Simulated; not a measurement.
Results of a calculation; reference values are marked as such.
Q: Lr69+, configuration [Ar] 3d10 4s2 4p4 (the NIST ground configuration). Level of theory: scalar-relativistic Kohn-Sham, PBEsol, spin-polarised, spherical densities, finite nucleus; open shells are filled with parallel spins first (spin-orbit coupling, left out, can overturn this in heavy ions); Fermi nuclear charge, rms radius 5.95 fm (estimated from 0.836 A^(1/3) + 0.57 fm) (a radial shooting solver on a logarithmic mesh with Libxc functionals). Some entries of the table are withheld. Estimate them.

orbital,occ.,eigenvalue (hartree),<r^2> (bohr^2),r(max) (bohr)
1s up,1,-5815.472,0.0001869,0.006495
1s down,1,-5815.337,0.0001869,0.006495
2s up,1,-1270.734,0.002741,0.04014
2s down,1,-1270.653,0.002741,0.04014
2p up,3,-1041.204,0.002629,0.03563
2p down,3,-1041.093,0.002629,0.03563
3s up,1,-446.9321,0.01717,0.1139
3s down,1,-446.8209,0.01716,0.1139
3p up,3,-383.8937,0.01914,0.1192
3p down,3,-383.7693,0.01913,0.1192
3d up,5,-340.4906,0.01590,0.09763
3d down,5,-340.3751,0.01589,0.09763
4s up,1,(1),(2),0.2407
4s down,1,(3),(4),0.2405
4p up,3,-194.0221,0.07556,0.2572
4p down,1,-193.5082,0.07558,0.2571

A: 
(1) 4s up eigenvalue (hartree): -217.4359
(2) 4s up <r^2> (bohr^2): 0.06652
(3) 4s down eigenvalue (hartree): -216.9326
(4) 4s down <r^2> (bohr^2): 0.06649

Cost: the run behind this took 0.17 s of wall time on one thread (processor not recorded).
